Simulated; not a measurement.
Computed with an electronic-structure code on PBE0-D4/def2-TZVP structures; ΔE is electronic, products minus reactants. CCSD(T)/CBS is the MP2 limit (def2-TZVPP, def2-QZVPP) plus CCSD(T) − MP2 in def2-TZVPP, frozen cores. This one scheme is used for every species. Functionals use def2-TZVPP. One conformer a species, not always the lowest.

Reaction (cleavage of the Si–B bond): `C[SiH]([SiH3])BO` + CH₃OH → `CO[SiH](C)[SiH3]` + `BO`

`C[SiH]([SiH3])BO`:

Cartesian coordinates in Å:
```
C 0.344 1.432 1.244
Si 0.594 -0.156 0.267
Si 0.610 0.295 -2.036
B -0.837 -1.548 0.585
O -1.982 -1.171 1.200
H 1.111 2.172 1.006
H -0.633 1.866 1.019
H 0.382 1.232 2.317
H 1.932 -0.750 0.576
H -0.698 0.863 -2.469
H 1.671 1.280 -2.388
H 0.851 -0.946 -2.824
H -0.718 -2.690 0.215
H -2.626 -1.880 1.287
```

CH₃OH:

Cartesian coordinates in Å:
```
C 0.036 0.223 0.275
O -0.017 -0.170 -1.077
H 0.226 1.296 0.290
H 0.846 -0.274 0.823
H -0.909 0.037 0.802
H -0.182 -1.114 -1.114
```

`CO[SiH](C)[SiH3]`:

Z-matrix (Å, degrees):
```
C
O 1 1.407
H 1 1.092 2 108.4
H 1 1.096 2 111.5 3 119.2
H 1 1.097 2 111.6 3 -119.3
Si 2 1.651 1 122.7 3 171.2
Si 6 2.341 2 105.7 1 -173.4
C 6 1.870 2 112.1 1 64.4
H 6 1.497 2 109.0 1 -54.9
H 7 1.490 6 109.6 2 178.6
H 7 1.489 6 110.8 2 -62.4
H 7 1.488 6 111.4 2 58.7
H 8 1.092 6 111.3 2 59.6
H 8 1.094 6 110.0 2 179.4
H 8 1.093 6 111.3 2 -61.4
```

`BO`:

Z-matrix (Å, degrees):
```
B
O 1 1.348
H 1 1.196 2 116.8
H 1 1.202 2 120.7 3 -180.0
H 2 0.961 1 113.5 3 180.0
```

```
          level  ΔE (kJ/mol)
        PBE0-D4        -93.9
CCSD/def2-TZVPP       -110.2
```

Problem. What does CCSD(T)/CBS give? (Estimate.)

Solution. The program gave: -107.9 kJ/mol. The listed levels differ from it by 14.0, -2.3 kJ/mol.

Largest T1 diagnostic among the species: 0.014.

From PBE to PBE0 (25 % exact exchange), in def2-TZVPP and without D4, ΔE moves by −6.4 kJ/mol. In def2-TZVPP, CCSD(T) changes the Hartree–Fock value by +21.5 kJ/mol (the triples alone add +2.6 kJ/mol) and MP2 changes it by +14.6 kJ/mol.

CCSD(T)/CBS has its own doubt, a few kJ/mol and more with outer-core shells, so smaller differences from it don't rank the levels.

Wall-clock times of runs on species here (5 to 15 atoms): PBE0-D4/def2-TZVPP single point (4 runs), 0.65 to 6.5 s each on 2 to 4 threads, plus one NVIDIA H100 GPU for one of the runs; PBE0-D4/def2-TZVP relaxation (4 runs), 3.9 to 20 s each on 2 to 4 threads, plus one NVIDIA H100 GPU for one of the runs; MP2/def2-QZVPP single point (2 runs), 11 to 18 s each on 2 to 4 threads, plus one NVIDIA H100 GPU for one of the runs; CCSD(T)/def2-QZVPP single point (2 runs), 37 to 87 s each on 2 threads. They ran on AMD EPYC 7R13 or Intel Xeon 6975P-C (where recorded). Some hosts and some GPUs were shared with other jobs. The program was a development build.
